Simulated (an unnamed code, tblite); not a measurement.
Isomers of GeC$_{5}$ (singlet), found by a short tight-binding search and relaxed with PBE-D4/def2-SVP in the unnamed code.

The xTB rows come from tblite. Correlated methods freeze 14 core orbitals; core or outer-core shells of Ge are correlated, in sets that lack core-valence functions.

Run but left out: HF/def2-TZVP, HF/def2-TZVPP (A: restricted singlet, unstable towards broken spin symmetry); B2PLYP/def2-TZVP (A: restricted singlet, unstable in another Hartree–Fock run and untested here).

A further structure is left out (at the level of its geometry, an occupied level 0.25 eV above an empty one); at PBE0-D4/def2-TZVP its energy lies 0.20 eV below the lowest shown.

A: The restricted singlet is unstable towards broken spin symmetry in Hartree–Fock (as tested in another run); at PBE-D4/def2-SVP, PBE-D4/def2-TZVP, BLYP-D4/def2-TZVP, r2SCAN-D4/def2-TZVP and others this wasn't settled. At MP2/def2-TZVP, CCSD(T)/def2-TZVPP the restricted singlet (for correlated methods, its reference) is unstable: a solution with broken spin symmetry lies lower. B: The restricted singlet is unstable towards broken spin symmetry in Hartree–Fock (as tested in another run); at PBE-D4/def2-SVP, PBE-D4/def2-TZVP, BLYP-D4/def2-TZVP, r2SCAN-D4/def2-TZVP and others this wasn't settled. At MP2/def2-TZVP, CCSD(T)/def2-TZVPP the restricted singlet (for correlated methods, its reference) is unstable: a solution with broken spin symmetry lies lower. C: The restricted singlet is unstable towards broken spin symmetry in Hartree–Fock (as tested in another run); at PBE-D4/def2-SVP, PBE-D4/def2-TZVP, BLYP-D4/def2-TZVP, r2SCAN-D4/def2-TZVP and others this wasn't settled. At MP2/def2-TZVP, CCSD(T)/def2-TZVPP the restricted singlet (for correlated methods, its reference) is unstable: a solution with broken spin symmetry lies lower. At CCSD(T)/def2-TZVPP T1 of the charge 0 singlet is large (up to 0.032), so the single-reference result is doubtful. D: The restricted singlet is unstable towards broken spin symmetry in Hartree–Fock (as tested in another run); at PBE-D4/def2-SVP, PBE-D4/def2-TZVP, BLYP-D4/def2-TZVP, r2SCAN-D4/def2-TZVP and others this wasn't settled. At MP2/def2-TZVP, CCSD(T)/def2-TZVPP the restricted singlet (for correlated methods, its reference) is unstable: a solution with broken spin symmetry lies lower. At CCSD(T)/def2-TZVPP T1 of the charge 0 singlet is large (up to 0.022), so the single-reference result is doubtful.

Other spin states weren't relaxed.

A:

Cartesian coordinates in Å:
```
Ge -2.126 -1.536 0.903
C -1.078 -0.459 -0.346
C 2.207 1.593 -0.937
C 1.216 0.878 -0.516
C -0.406 -0.612 0.975
C 0.186 0.136 -0.079
```

B:

Cartesian coordinates in Å:
```
Ge -1.385 -0.313 1.405
C -0.506 1.035 0.107
C 0.175 -0.145 -0.112
C 1.130 -0.780 -0.781
C 2.046 -1.473 -1.392
C -1.460 1.675 0.772
```

C:

```xyz
6

Ge    0.0911   -2.0393   -0.0909
C    -0.0083   -0.3922   -1.2085
C    -0.0689    0.9153   -1.2403
C    -0.0079    0.8042    1.3170
C     0.0484   -0.4954    1.1688
C    -0.0544    1.2074    0.0538
```

D:

```tsv
atom	x (Å)	y (Å)	z (Å)
Ge1	-0.6576	-0.8530	2.0253
C2	0.5828	-0.6513	0.5542
C3	-0.4717	0.6986	-0.7345
C4	0.9149	-0.1237	-0.6305
C5	-0.9063	0.2318	0.4426
C6	0.5379	0.6976	-1.6571
```

Question: Estimate their order by electronic energy at PBE0-D4/def2-TZVP, counted from the lowest.

Answer: B (0.0) < A (2.3) < C (41.6) < D (52.2), in kJ/mol.

Question: Do the other levels pick the same lowest one?

Answer: Not GFN1-xTB, PBE0-D4/def2-SVP. Energies above each level's lowest (kJ/mol):

```json
{"level": "GFN1-xTB", "A": "19.7", "B": "4.4", "C": "0.0", "D": "0.8"}
{"level": "GFN2-xTB", "A": "1.3", "B": "0.0", "C": "36.1", "D": "27.4"}
{"level": "PBE-D4/def2-SVP", "A": "2.8", "B": "0.0", "C": "13.1", "D": "32.7"}
{"level": "PBE-D4/def2-TZVP", "A": "10.3", "B": "0.0", "C": "27.8", "D": "48.4"}
{"level": "BLYP-D4/def2-TZVP", "A": "25.4", "B": "0.0", "C": "40.9", "D": "95.2"}
{"level": "r2SCAN-D4/def2-TZVP", "A": "8.0", "B": "0.0", "C": "35.9", "D": "56.3"}
{"level": "PBE0-D4/def2-SVP", "A": "0.0", "B": "4.3", "C": "30.6", "D": "43.8"}
{"level": "PBE0-D4/def2-TZVP", "A": "2.3", "B": "0.0", "C": "41.6", "D": "52.2"}
{"level": "CAM-B3LYP-D4/def2-TZVP", "A": "6.1", "B": "0.0", "C": "44.7", "D": "81.4"}
{"level": "MP2/def2-TZVP", "A": "4.3", "B": "0.0", "C": "45.2", "D": "13.9"}
{"level": "MP2/def2-TZVPP", "A": "4.3", "B": "0.0", "C": "45.2", "D": "13.9"}
{"level": "CCSD/def2-TZVPP", "A": "13.9", "B": "0.0", "C": "49.4", "D": "88.3"}
{"level": "CCSD(T)/def2-TZVPP", "A": "18.3", "B": "0.0", "C": "32.2", "D": "73.1"}
```
Point groups (tolerance 0.1 Å): A C2v, B Cs, C C2v, D C2v. Lower isomers may exist. From def2-SVP to def2-TZVP the PBE0 values move by up to 11.0 kJ/mol, so results in the small set are rough.

Run times (inputs of 6 atoms), on 4 threads of Arm Neoverse V2: PBE0-D4/def2-SVP single point in the unnamed code (4 runs), 1.1 s each on 4 threads; PBE-D4/def2-TZVP single point in the unnamed code (4 runs), 1.8 to 2.1 s each on 4 threads; MP2/def2-TZVP single point in the unnamed code (4 runs), 2.6 to 3.5 s each on 4 threads; PBE0-D4/def2-TZVP single point in the unnamed code (4 runs), 2.7 to 3.7 s each on 4 threads; CCSD(T)/def2-TZVPP single point in the unnamed code (4 runs), 79 to 86 s each on 4 threads. The hosts were shared, and the unnamed code was a development build.
